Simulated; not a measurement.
Consider the hydrogenolysis of a B–S bond: `COB(O)S` + H₂ → `COBO` + H₂S.

Calculated with an electronic-structure code (gas phase, PBE0-D4/def2-TZVP geometries, no zero-point term in ΔE). CCSD(T)/CBS adds triple-zeta CCSD(T) − MP2 to the extrapolated MP2 energy (def2 sets, frozen cores). This one scheme is used for every species. Functionals use def2-TZVPP. Each species was taken in one conformer, which may not be the lowest.

| level | ΔE (kcal/mol) |
| --- | --- |
| PBE0-D4 | 9.8 |
| SCS-MP2/def2-TZVPP | 8.7 |
| HF/def2-QZVPP | 3.0 |
| CCSD/CBS(def2) | 7.8 |

Task: What does CCSD(T)/CBS give? (Estimate.)

Result: the program gave: +9.1 kcal/mol. The listed levels differ from it by 0.7, -0.4, -6.1, -1.3 kcal/mol.

Largest T1 diagnostic among the species: 0.013.

The D4 term adds +2.7 kcal/mol with B3LYP and +1.4 kcal/mol with PBE0; it sums over pairs of atoms, weighted by their polarisabilities, and B3LYP, whose exchange is more repulsive, gets the larger term. In def2-TZVPP, CCSD(T) changes the Hartree–Fock value by +5.4 kcal/mol (the triples alone add +1.4 kcal/mol) and MP2 changes it by +7.4 kcal/mol.

B3LYP here is the variant with VWN-RPA as its local correlation; programs differ in this.

CCSD(T)/CBS has its own doubt, a few kJ/mol and more with outer-core shells, so smaller differences from it don't rank the levels.

Wall times of runs on species here (2 to 10 atoms): PBE0-D4/def2-TZVPP single point (4 runs), 0.05 to 4.3 s each; MP2/def2-QZVPP single point, 13 s. They ran on 2 threads of AMD EPYC 7R13 (where recorded). Some hosts were shared with other jobs. The program was a development build.
